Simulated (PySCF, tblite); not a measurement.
Compound: C5H12Si.
Numbering: `[CH3:1][C@@H:2]1[CH2:3][SiH2:4][C@@H:5]1[CH3:6]` (hydrogens: H7, H8, H9 on C1; H10 on C2; H11, H12 on C3; H13, H14 on Si4; H15 on C5; H16, H17, H18 on C6)

Jobs on this species (18 atoms, 56 electrons) with PySCF (density fitting) and tblite. Hardware of each: one thread of an Intel Xeon at 2.50 GHz, on a shared host. The host was shared with other jobs, so the times are rough.

```
level and settings                                                                                                  work  basis functions  SCF cycles  wall time
          GFN2-xTB                                                                                     L-BFGS relaxation                –           –          –
     PBE0/pcSseg-1                                       shieldings, ring-centre shieldings, charges and field gradients              169          12       76 s
 wB97X-D/def2-SVPD  8 singlets by full TDDFT, 3 Tamm–Dancoff triplets, polarisability, density and orbital grids written              220          12    2.2 min
```

Fill in the missing figures.

C₃H₅NO₂Si.
SMILES: `N#CCC(=O)O[SiH3]`

Jobs on this species (12 atoms, 60 electrons) with PySCF (density fitting) and tblite. Hardware of each: one thread, Intel Xeon Platinum 8259CL at 2.50 GHz (x86_64), on a shared host. Other jobs ran on the host; a repeat could differ by tens of per cent or more.

```tsv
level and settings	work	basis functions	SCF cycles	wall time
GFN2-xTB	L-BFGS relaxation	–	–	–
PBE0/pcSseg-1	shieldings, charges and field gradients	151	?	?
CAM-B3LYP/def2-SVPD	8 singlets by full TDDFT, 3 Tamm–Dancoff triplets, polarisability	190	14	36 s
```

Task: Fill in the missing figures.

Result: 
- PBE0/pcSseg-1; shieldings, charges and field gradients: 24 s, 16 SCF cycles

Species: C3H8N2OSi.
SMILES: `C=CNC([SiH2]N)=O`

Jobs on this species (15 atoms, 62 electrons) with PySCF (density fitting) and tblite. Hardware of each: one thread of an Intel Xeon at 2.50 GHz, shared host. Times come from a shared host and carry two figures at best.

```
level and settings                                     work  basis functions  SCF cycles  wall time
          GFN2-xTB                        L-BFGS relaxation                –           –          –
          GFN2-xTB            Hessian by finite differences                –           –          –
     PBE0/pcSseg-1  shieldings, charges and field gradients              166          14       54 s
```

Fill in the missing figures.

Compound: C4H10AlClS.
SMILES: `[CH3][AlH2-][S@+](C)/C=C/Cl`

Jobs on this species (17 atoms, 80 electrons) with PySCF (density fitting) and tblite. Hardware of each: an Arm Neoverse N1 with one thread, shared host. The host was shared with other jobs, so the times are rough.

All jobs:

```tsv
level and settings	work	basis functions	SCF cycles	wall time
GFN2-xTB	Hessian by finite differences	–	–	–
GFN2-xTB	L-BFGS relaxation	–	–	–
PBE0/pcSseg-1	shieldings, charges and field gradients, density and orbital grids written	190	14	69 s
CAM-B3LYP/def2-SVPD	8 singlets by full TDDFT, 3 Tamm–Dancoff triplets, polarisability	238	13	1.8 min
```
